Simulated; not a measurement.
The numbers below are computed, except where a source is named.
All-electron atom: Rf+ in [Rn] 5f14 6d1 7s2.

Code: a radial shooting solver on a logarithmic mesh with Libxc functionals. Model: scalar-relativistic Kohn-Sham, r2SCAN, spin-polarised, spherical densities, finite nucleus; open shells are filled with parallel spins first (spin-orbit coupling, left out, can overturn this in heavy ions); meta-GGA in the generalised Kohn-Sham scheme; Fermi nuclear charge, rms radius 5.95 fm (estimated from 0.836 A^(1/3) + 0.57 fm).

Energy parts (eV):
total: -1046697.51
kinetic: 1309241.02
electron-nucleus: -2720832.88
Hartree: 381012.14
exchange-correlation: -16117.78

Orbitals (lengths in bohr, moments of r in powers of bohr; <r^-3> diverges for s and p1/2; r(max) is where P^2 peaks; r(90%) holds 90 % of the orbital's charge):
orbital,occ.,eigenvalue (eV),r(90%),<r^-3>,r(max)
1s up,1,-157817.2,0.0211,-,0.006350
1s down,1,-157817.2,0.0211,-,0.006350
2s up,1,-31060.72,0.0741,-,0.03946
2s down,1,-31060.69,0.0741,-,0.03946
2p up,3,-24472.73,0.0752,81720,0.03520
2p down,3,-24472.71,0.0752,81720,0.03520
3s up,1,-8163.567,0.180,-,0.1129
3s down,1,-8163.571,0.180,-,0.1129
3p up,3,-6378.789,0.194,20870,0.1190
3p down,3,-6378.792,0.194,20870,0.1190
3d up,5,-5115.388,0.184,2027,0.09809
3d down,5,-5115.380,0.184,2027,0.09809
4s up,1,-2240.223,0.373,-,0.2502
4s down,1,-2240.212,0.373,-,0.2502
4p up,3,-1659.200,0.414,5852,0.2737
4p down,3,-1659.192,0.414,5852,0.2737
4d up,5,-1175.284,0.437,530.7,0.2762
4d down,5,-1175.272,0.437,530.7,0.2762
4f up,7,-699.5130,0.436,123.2,0.2353
4f down,7,-699.5024,0.436,123.2,0.2353
5s up,1,-537.9914,0.742,-,0.5064
5s down,1,-537.9544,0.742,-,0.5064
5p up,3,-350.7243,0.852,1540,0.5701
5p down,3,-350.7010,0.852,1539,0.5701
5d up,5,-181.3596,0.998,119.6,0.6317
5d down,5,-181.3473,0.998,119.6,0.6318
5f up,7,-26.4619,1.48,16.40,0.7401
5f down,7,-26.3486,1.47,16.48,0.7399
6s up,1,-87.3368,1.63,-,1.050
6s down,1,-87.1481,1.62,-,1.049
6p up,3,-43.0232,2.11,240.3,1.282
6p down,3,-42.5026,2.09,244.1,1.278
6d up,1,-9.6704,3.76,7.488,1.866
6d down,0,-8.8333,3.81,7.525,1.858
7s up,1,-12.8649,4.35,-,2.659
7s down,1,-12.2590,4.46,-,2.694

The highest occupied level is 6d up at -9.670 eV. The spin density at the nucleus is 11.14 e/bohr^3 (1s 0.24, 2s -1.50, 3s 0.91, 4s 1.24, 5s 0.74, 6s -31.74, 7s 41.25). Summed over all electrons, <r^2> = 71.53 bohr^2, which gives a Langevin (diamagnetic) susceptibility term of -56.7 x 10^-6 cm^3/mol. The electron density at the nucleus is 1.95e+07 e/bohr^3 (large components only). The density falls to 0.001 e/bohr^3 at r = 4.57 bohr.

Run time: the calculation behind this took 0.28 s of wall time on one thread (processor not recorded).
